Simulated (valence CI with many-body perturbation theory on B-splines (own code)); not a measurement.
The numbers below are computed, except where a source is named.
## Sensitivity of CI+MBPT for Ac48+

Level of theory: configuration interaction combined with many-body perturbation theory (CI+MBPT): five valence electrons over a frozen Dirac-Fock core [Kr], a basis of 6 s, 6 p, 5 d, 5 f, 1 g functions for each j, with the one-electron correlation potential Σ1 (screened to all orders), the two-electron term Σ2, the three-electron term Σ3, Breit, model QED; selected single and double excitations, second order for the rest, scaled by the run's own slope (own B-spline code, finite nucleus).

No measured spectrum was set against this ion. As an estimate, large intervals hold to a few tenths of a per cent, small ones and those within an open d or f shell to about a per cent. Only levels of the ground parity were solved; by the run's estimate the other parity begins above the list, which can be wrong where configurations are misplaced.

The reference run has the lowest level (4d3/2^4 4d5/2) J=5/2 and an ionisation energy of 2641.32 eV. Its largest variational space holds 10000 state functions.

Levels are named by their leading jj configuration (3d3/2^4 stands for four electrons in 3d with j = 3/2), which in mixed levels can hold well under half, so a name can repeat and another be missing. Letters in brackets count levels of one name in rising energy.

Changed runs:
A. cutoff of virtual states (hartree) 15842 → 156000; orbitals per symmetry with explicit Σ2 and valence Breit (the others get mean screening factors) 5 → 1
B. shift of the energy in Σ1 (hartree) 0 → 31.211; scale of Σ1 1 → 0; scale of Σ2 1 → 0; three-electron term on → off
C. QED terms on → off
D. logarithmic knot step 0.27 → 0.8 (bad on purpose)

Excitation energies of the reference run in cm⁻¹, and shifts in cm⁻¹:

```tsv
Level	Reference	A	B	C	D
(4d3/2^3 4d5/2^2) J=5/2 [a]	332358	+21	-4475	-955	+20
(4d3/2^3 4d5/2^2) J=7/2 [a]	379556	+73	-842	-946	+23
(4d3/2^3 4d5/2^2) J=3/2 [a]	386266	+79	-2094	-948	+21
(4d3/2^3 4d5/2^2) J=11/2	389599	+130	+1103	-947	+27
(4d3/2^3 4d5/2^2) J=9/2	409008	+101	+1264	-953	+28
(4d3/2^3 4d5/2^2) J=5/2 [b]	423713	+88	+537	-960	+24
(4d3/2^3 4d5/2^2) J=1/2	439477	+84	+92	-980	+22
(4d3/2^3 4d5/2^2) J=7/2 [b]	440341	+121	+2762	-951	+26
(4d3/2^3 4d5/2^2) J=3/2 [b]	512846	+233	+197	-984	+39
(4d3/2^2 4d5/2^3) J=5/2 [a]	706899	+111	-6775	-1891	+39
(4d3/2^2 4d5/2^3) J=7/2 [a]	743875	+124	-3473	-1902	+35
(4d3/2^2 4d5/2^3) J=11/2	749937	+191	-1690	-1902	+45
Ionisation energy (eV)	2641.32	+0.12	-6.51	-0.05	+0.48
```

Time and hardware: 5 timed runs behind this needed 47 to 66 s of wall time each (median 59 s), on one thread of Arm Neoverse V1. The hosts were shared with other jobs, which can slow a run.
